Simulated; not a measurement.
Compare A (`C[SiH](S)N[SiH3]`) with its isomer B (`CS[SiH](N)[SiH3]`).

Calculated with an electronic-structure code (gas phase, PBE0-D4/def2-TZVP geometries, no zero-point term in ΔE). CBS: MP2 limit from def2 TZ/QZ plus the TZ coupled-cluster correction, frozen cores. DFT in def2-TZVPP. B3LYP here is the variant with VWN-RPA as its local correlation; programs differ in this. One conformer a species, not always the lowest.

(1) Which isomer does CCSD(T)/CBS put lower? Give the gap. (Estimate.)

(2) Give E(B) − E(A) in kJ/mol with HF/def2-TZVPP, CCSD/def2-TZVPP, r2SCAN-D4, B3LYP, MP2/def2-TZVPP, PBE-D4, B2PLYP. (Estimate.)

Largest T1 diagnostic: 0.012.

Answers

(1) The program gave: A, by 118.5 kJ/mol.

(2) The calculation gave: HF/def2-TZVPP 132.6, CCSD/def2-TZVPP 123.6, r2SCAN-D4 113.0, B3LYP 113.1, MP2/def2-TZVPP 127.8, PBE-D4 94.0, B2PLYP 119.3. None reverses the order clearly.

From PBE to PBE0 (25 % exact exchange), in def2-TZVPP and without D4, E(B) − E(A) moves by +9.2 kJ/mol. In def2-TZVPP, CCSD(T) changes the Hartree–Fock value by −11.9 kJ/mol (the triples alone add −3.0 kJ/mol) and MP2 changes it by −4.7 kJ/mol.

Wall times of runs on species here (14 atoms): PBE0-D4/def2-TZVPP single point (2 runs), 2.6 s each; PBE0-D4/def2-TZVP relaxation (2 runs), 25 to 82 s each. They ran on one NVIDIA H100 GPU, with 2 threads of AMD EPYC 7R13. The hosts and some GPUs were shared, and the program was a development build.
